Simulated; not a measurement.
Calculation: PBE-D3(BJ)/def2-SVP. Gas-phase values, no solvent.

Reference species: (HGeO1.5)8 cube (neutral, multiplicity 1).

```json
{
 "HOMO": "-6.95 eV",
 "HOMO–LUMO gap": "5.18 eV",
 "LUMO": "-1.76 eV"
}
```

After one change: the HOMO goes up to -6.54 eV; the HOMO–LUMO gap decreases by 0.20 eV; the LUMO increases by 0.20 eV.

Problem. Which change was made? The new species is one of these.
(A) (ClGeO1.5)8 cube
(B) (SiH3GeO1.5)8 cube
(C) (OHGeO1.5)8 cube
(D) (NH2GeO1.5)8 cube

Solution. B, (SiH3GeO1.5)8 cube
